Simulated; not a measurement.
Values are calculated unless marked as measured or tabulated.
Correlation energies from several functionals, in hartree. Species: No2+ [Rn] 5f14; K+ [Ar]; Tb4+ [Xe] 4f7; Kr [Kr]; Lu+ [Xe] 4f14 6s2. Code: a radial shooting solver on a logarithmic mesh with Libxc functionals. Model: non-relativistic Kohn-Sham, PBE, spin-polarised, spherical densities, point nucleus. Every spin shell is full or empty, so the densities are truly spherical. Functionals are evaluated on that one density, not self-consistently.

functional,No2+,K+,Tb4+,Kr,Lu+
PW92,-10.912,-1.4710,-6.2281,-3.2686,-7.1834
Wigner,-5.4573,-0.93957,-3.2331,-1.9084,-3.7780
Chachiyo,-10.803,-1.4450,-6.1462,-3.2210,-7.1018
PBE,-6.5833,-0.72443,-3.5459,-1.7639,-4.1658
PBEsol,-7.3222,-0.83994,-3.9917,-2.0139,-4.6786
P86,-7.3593,-0.82279,-4.0029,-2.0059,-4.6967
PW91,-7.0393,-0.79236,-3.8258,-1.9113,-4.4783
AM05,-10.341,-1.3380,-5.8395,-3.0206,-6.7482
TPSS,-6.5795,-0.72884,-3.5471,-1.7674,-4.1664
revTPSS,-6.6242,-0.74524,-3.5800,-1.7946,-4.2055
SCAN,-6.6441,-0.70940,-3.5685,-1.7592,-4.2345
r2SCAN,-6.6479,-0.71639,-3.5859,-1.7733,-4.2526
B95,-8.2393,-0.84976,-4.4081,-2.1117,-5.1758
Tao-Mo,-6.4668,-0.67017,-3.4516,-1.6852,-4.0674

Timing: 5 timed runs behind this took 0.09 to 0.24 s of wall time each (median 0.19 s), on one thread (processor not recorded).
